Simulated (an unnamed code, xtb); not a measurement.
One start, two levels: C2H7F2Si2 (charge +1), drawn as [CH2+][Si@@H]([SiH3])C(F)F.

```xyz
13

C      1.2505    -1.0024     0.7119
F      1.0515    -2.3038     1.1305
F      2.3989    -0.9361    -0.0531
Si    -0.2110    -0.4452    -0.3077
C     -1.7441    -0.5428     0.7088
Si     0.1064     1.6630    -0.9723
H      1.3571    -0.3417     1.5967
H     -0.3481    -1.3148    -1.4852
H     -2.0594    -1.4944     1.1216
H     -2.3295     0.3504     0.8968
H      1.3305     1.7390    -1.7831
H      0.2433     2.5280     0.2086
H     -1.0462     2.1009    -1.7733
```
Charge +1, spin multiplicity 1.

With GFN2-xTB in xtb the first stationary point (minimum) lies 80.2 kcal/mol below the start; it rearranges (lost Si4–Si6; formed C5–Si6); point group C1.

Problem. What does B3LYP (VWN5)-D3(BJ)/def2-TZVP, restricted in the unnamed code give from the same start?

Solution. A different structure: the first stationary point (minimum) lies 71.5 kcal/mol below the start; it rearranges (formed Si4–H11, C5–Si6); point group C1.
Bonds (Å): C1–F2 1.366, C1–F3 1.356, C1–Si4 1.922, C1–H7 1.094, Si4–C5 1.860, Si4–Si6 2.510, Si4–H8 1.467, Si4–H11 1.684, C5–Si6 1.863, C5–H9 1.088, C5–H10 1.089, Si6–H11 1.687, Si6–H12 1.467, Si6–H13 1.466; angles (°): F2–C1–F3 109.2, F2–C1–Si4 105.0, F2–C1–H7 108.6, F3–C1–Si4 108.9, F3–C1–H7 109.0, Si4–C1–H7 115.9, C1–Si4–C5 119.3, C1–Si4–Si6 118.6, C1–Si4–H8 117.1, C1–Si4–H11 101.0, C5–Si4–Si6 47.7, C5–Si4–H8 119.4, C5–Si4–H11 89.6, Si6–Si4–H8 116.3 (the first ones only). B3LYP (VWN5)-D3(BJ): Another start of this set ends 108.2 kcal/mol lower at this level (F[Si@@H]1CC[SiH2][F+]1; C1). Bonds are judged by distance (1.2 times the sum of covalent radii, 1.32 for bridging hydrogen, 1.5 where pieces are held stiffly; atoms across a flat four-ring of two O, N, S or halogen bridges, and doubly bridged s-block atoms, are not joined).
